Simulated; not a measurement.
Q: The radon ion Rn48+, 38 electrons, occupied as [Kr] 5s2 (not the ground configuration). Method: Dirac Kohn-Sham, PBE, spin-unpolarised, spherical densities, point nucleus; computed with a radial shooting solver on a logarithmic mesh with Libxc functionals.

Spin-orbit splittings of the eigenvalues, e(l+1/2) - e(l-1/2), with zeta = 2 splitting/(2l+1) and mean radii in bohr:

shell  occ.  splitting (eV)  zeta (eV)  <r> j=l-1/2  <r> j=l+1/2
2p        6            2754       1836      0.05099      0.06038
3p        6           643.1      428.7       0.1511       0.1672
3d       10               ?          ?       0.1445       0.1493
4p        6           211.0      140.7       0.3185       0.3422
4d        0           44.54      17.81       0.3288       0.3353
5p        0           92.01      61.34       0.5533       0.5846

Estimate the 3d splitting.

A: 136.0 eV (zeta = 54.41 eV).

Cost: the run behind this needed 0.09 s of wall time on one thread (processor not recorded).
